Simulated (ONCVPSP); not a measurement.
## LDA (Perdew-Wang 92) ONCV dataset for cobalt, scalar-relativistic all-electron reference.

```
Element                 : Co (Z = 27)
Generator               : ONCVPSP 4.0.1
Type                    : optimised norm-conserving Vanderbilt (ONCV)
Functional              : LDA (Perdew-Wang 92)
Relativity              : scalar-relativistic
Frozen core             : [Ne] 3s2
Valence charge          : 15
Reference configuration : 3p6 3d7 4s2
Partial waves           : 4s: rc 2.35 bohr, ncon 5, nbas 8, qcut 2.8 1/bohr, 2 projectors, debl 1.8 Ha; 3p: rc 0.95 bohr, ncon 5, nbas 10, qcut 13.4 1/bohr, 2 projectors, debl 3.4 Ha; 3d: rc 1.15 bohr, ncon 5, nbas 9, qcut 11.6 1/bohr, 3 projectors, debl 1.8 Ha
Local potential         : polynomial inside 0.65 bohr (lpopt 2, dvloc0 -1 Ha)
Core correction         : none
```

All-electron outer shells of the reference configuration (LDA (PZ), scalar-relativistic, ld1.x):

```json
{"shell": "3s", "level (eV)": "-101.87", "outermost node (bohr)": "0.31", "outermost maximum (bohr)": "0.67"}
{"shell": "3p", "level (eV)": "-65.51", "outermost node (bohr)": "0.28", "outermost maximum (bohr)": "0.68"}
{"shell": "3d", "level (eV)": "-8.46", "outermost node (bohr)": "–", "outermost maximum (bohr)": "0.66"}
{"shell": "4s", "level (eV)": "-5.68", "outermost node (bohr)": "0.96", "outermost maximum (bohr)": "2.29"}
```

What the tests gave:

```
Cutoffs needed           : 68 Ha and 201 Ha (the cutoffs (Ha) at which the residual kinetic energy of the hardest occupied pseudo-wave falls to 1 and 0.1 mHa per electron)
Ghost test               : ghosts flagged at negative energy: s at -125.6 eV; GHOST(+) flagged for d at 350.2 eV; a true bound ghost makes a file unfit for plane-wave use
Largest excitation error : +88 meV (all-electron minus pseudo) for 3p6 3d6 4s0, out of 4 test configurations
```

Generation and tests took about 4.1 s on one core of a shared server CPU.
